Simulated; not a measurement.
Results of a calculation; reference values are marked as such.
All-electron atom: the iridium ion Ir3+ in [Xe] 4f14 5d6 (the NIST ground configuration).

Code: a radial shooting solver on a logarithmic mesh with Libxc functionals. Model: scalar-relativistic Kohn-Sham, r2SCAN, spin-polarised, spherical densities, finite nucleus; open shells are filled with parallel spins first (spin-orbit coupling, left out, can overturn this in heavy ions); meta-GGA in the generalised Kohn-Sham scheme; Fermi nuclear charge, rms radius 5.4032 fm.

Energy parts (Ry):
| part | energy |
|---|---|
| total | -35648.1974 |
| kinetic | 39618.0647 |
| electron-nucleus | -88275.7231 |
| Hartree | 13701.1165 |
| exchange-correlation | -691.6554 |

Orbitals (lengths in bohr, moments of r in powers of bohr; r(max) is where P^2 peaks; r(90%) holds 90 % of the orbital's charge):
orbital  occ.  eigenvalue (Ry)   <1/r>  r(90%)   r(max)      <r^2>
1s down     1        -5602.831   92.15  0.0318  0.01082  0.0004197
1s up       1        -5602.830   92.15  0.0318  0.01082  0.0004197
2s up       1        -984.0930   21.61   0.114  0.06228   0.006417
2s down     1        -984.0617   21.61   0.114  0.06228   0.006417
2p up       3        -855.1528   19.36   0.108  0.05138   0.005365
2p down     3        -855.1285   19.36   0.108  0.05138   0.005365
3s up       1        -232.7313   8.018   0.279   0.1755    0.04141
3s down     1        -232.7279   8.018   0.279   0.1755    0.04140
3p up       3        -194.8567   7.346   0.286   0.1744    0.04239
3p down     3        -194.8508   7.346   0.286   0.1744    0.04239
3d up       5        -153.0636   6.916   0.269   0.1422    0.03518
3d down     5        -153.0454   6.916   0.269   0.1423    0.03518
4s up       1        -51.94279   3.415   0.607   0.3972     0.2021
4s down     1        -51.91811   3.414   0.607   0.3973     0.2022
4p up       3        -39.46452   3.095   0.653   0.4173     0.2303
4p down     3        -39.44330   3.094   0.653   0.4174     0.2304
4d up       5        -24.05552   2.765   0.714   0.4262     0.2647
4d down     5        -24.02999   2.765   0.714   0.4264     0.2644
5s up       1         -9.75034   1.367    1.41   0.8936      1.083
5s down     1         -9.56448   1.381    1.39   0.8894      1.065
4f up       7         -6.96552   2.313   0.870   0.3962     0.3523
4f down     7         -6.92409   2.320   0.863   0.3961     0.3475
5p up       3         -6.53482   1.164    1.64    1.005      1.443
5p down     3         -6.29399   1.179    1.62   0.9976      1.415
5d up       5         -2.83234  0.8439    2.30    1.271      2.690
5d down     1         -2.54386  0.8429    2.35    1.256      2.767
6s up       0         -2.33508  0.5485    3.36    2.138      6.169
6s down     0         -2.13429  0.5177    3.51    2.213      6.736
6p up       0         -1.63510  0.4425    4.13    2.608      9.289
6p down     0         -1.52499  0.4140    4.32    2.713      10.17

The highest occupied level is 5d down at -34.611 eV. The electron density at the nucleus is 1.947e+06 e/bohr^3 (large components only).

Cost: the run behind this needed 0.26 s on one thread (processor not recorded).
